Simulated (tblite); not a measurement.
Compound: C4H2N3 (doublet state).
Bonds: N1–C2 (triple), C2–C3, C3–N4 (aromatic), N4–C5 (aromatic), C5–C6 (aromatic), C6–N7 (aromatic), C3–N7 (aromatic). Hydrogens: H8 on C5; H9 on N7.
Bond orders are those of one Lewis drawing.

Computed with GFN2-xTB (tblite), gas phase: L-BFGS steps from a force-field or distance-geometry start until the largest atomic force falls under 0.01 eV/Å.

Step 5: E = -495.2472 eV
```
atom  x, y, z in Å  |  force x, y, z in eV/Å
N1      3.0907   -0.4297   -0.0250    0.139   0.049   0.009
C2      1.9539   -0.2844   -0.0248   -0.319  -0.019  -0.001
C3      0.5590   -0.1259   -0.0229   -0.102  -0.001  -0.007
N4     -0.3155   -1.0869   -0.3074    0.000  -0.096  -0.019
C5     -1.5559   -0.5857   -0.2053   -0.036   0.036  -0.006
C6     -1.4305    0.7261    0.1502    0.108   0.172   0.063
N7     -0.1126    1.0251    0.2691   -0.026  -0.203  -0.058
H8     -2.4503   -1.1491   -0.3829    0.198  -0.030  -0.003
H9      0.2748    1.9165    0.5240    0.039   0.092   0.021
```

Step 6: E = -495.2506 eV
```
atom  x, y, z in Å  |  force x, y, z in eV/Å
N1      3.0855   -0.4269   -0.0249    0.106   0.051   0.013
C2      1.9479   -0.2850   -0.0243   -0.117  -0.046  -0.012
C3      0.5566   -0.1290   -0.0249   -0.074  -0.014   0.012
N4     -0.3176   -1.0899   -0.3073    0.006  -0.033  -0.021
C5     -1.5533   -0.5809   -0.2050   -0.084  -0.026  -0.009
C6     -1.4274    0.7302    0.1520    0.040   0.098   0.035
N7     -0.1103    1.0218    0.2686   -0.029  -0.067  -0.027
H8     -2.4405   -1.1495   -0.3827    0.064  -0.054  -0.014
H9      0.2726    1.9150    0.5233    0.088   0.091   0.022
```

Step 7: E = -495.2514 eV
```
atom  x, y, z in Å  |  force x, y, z in eV/Å
N1      3.0845   -0.4251   -0.0246    0.018   0.058   0.013
C2      1.9457   -0.2861   -0.0243   -0.002  -0.053  -0.012
C3      0.5549   -0.1305   -0.0253   -0.019  -0.009   0.016
N4     -0.3184   -1.0911   -0.3076   -0.040  -0.002  -0.015
C5     -1.5535   -0.5797   -0.2050   -0.030   0.013   0.007
C6     -1.4263    0.7324    0.1530   -0.004   0.011   0.007
N7     -0.1097    1.0211    0.2684    0.000   0.008  -0.004
H8     -2.4370   -1.1506   -0.3829   -0.003  -0.068  -0.020
H9      0.2732    1.9155    0.5233    0.081   0.042   0.009
```

Q: Estimate the geometry and energy of step 8. (The exact step hangs on the optimiser's Hessian estimate; all steps are aligned on step 7, rigid shifts and turns removed.)

A: E = -495.2519 eV, largest force 0.074 eV/Å
```
atom  x, y, z in Å  |  force x, y, z in eV/Å
N1      3.0842   -0.4230   -0.0242   -0.042   0.058   0.012
C2      1.9446   -0.2877   -0.0246    0.056  -0.045  -0.009
C3      0.5537   -0.1314   -0.0252    0.012  -0.022   0.007
N4     -0.3198   -1.0919   -0.3081   -0.038   0.031  -0.002
C5     -1.5540   -0.5786   -0.2048   -0.028   0.007   0.005
C6     -1.4258    0.7337    0.1536   -0.023  -0.018  -0.004
N7     -0.1093    1.0210    0.2682    0.030   0.065   0.017
H8     -2.4352   -1.1527   -0.3834   -0.022  -0.054  -0.017
H9      0.2752    1.9166    0.5235    0.056  -0.022  -0.008
```

The energy changes by -0.0005 eV. The first-order estimate −F·Δx gives -0.0007 eV and the mean of the old and new forces, exact on a quadratic surface, -0.0005 eV. The step makes an angle of 34° with the force vector and moves no atom by more than 0.003 Å.

What follows is the cost of the whole relaxation. On an Arm Neoverse V1 with one thread, no GPU, shared host with 32 logical CPUs at a one-minute load of 9.8, this took under 0.1 s wall.
